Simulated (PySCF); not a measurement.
This script is equivalent to a calculation on At³⁺ (astatine, charge +3).

```python
from pyscf import gto, scf, dft, mp, cc
import basis_set_exchange as bse
txt = bse.get_basis("aug-cc-pwCVDZ-PP", elements=["At"], fmt="nwchem", header=False)
cut = txt.index("\nECP")
mol = gto.M(atom="At 0 0 0", charge=3, spin=2, symmetry="D2h",
            basis=gto.basis.parse(txt[:cut]),
            ecp={"At": gto.basis.parse_ecp(txt[cut:])})
mf = dft.UKS(mol, xc="PBEsol")
mf.irrep_nelec = {'Ag': (4, 4), 'B1g': (1, 1), 'B2g': (1, 1), 'B3g': (1, 1), 'B1u': (2, 1), 'B2u': (2, 1), 'B3u': (1, 1)}
mf.kernel()
```

(1) What total energy does it give?

(2) Which occupied shell lies highest, and where?

(3) What is ⟨S²⟩, and what would a pure spin state give?

Energies and moments cover only the electrons outside the core potential. Spin-orbit coupling is strong in this species (close to jj coupling), so the high-spin LS determinant is a model state, not a physical level.

Answers

(1) -260.172 hartree (calculated).

(2) 6p α, at -33.066 eV.

(3) 2.001, against 2.00.
